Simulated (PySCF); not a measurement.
# Electron correlation in Ta (tantalum, neutral)

[Xe] 4f14 5d3 6s1 7s1, high-spin 6F determinant (an excited configuration). Calculation: PySCF 2.14, in aug-cc-pVTZ-PP with ECP60MDF; a scalar-relativistic core potential. Frozen: 5s2 5p6; 5 electrons correlated.

| level | correlation energy (mhartree) |
| --- | --- |
| CCSD | -38.61 |
| (T) | -0.81 |
| CCSD(T) | -39.42 |

Diagnostics: T1 = 0.010, D1 = 0.0307, largest double amplitude 0.037.

Spin-orbit coupling, absent here, splits the open shell strongly. The outer electron is Rydberg-like, and this basis confines it to a smaller radius and binds it less than a complete one would.

Cost of the coupled-cluster step: roughly 6 core-seconds, for 5 correlated electrons.
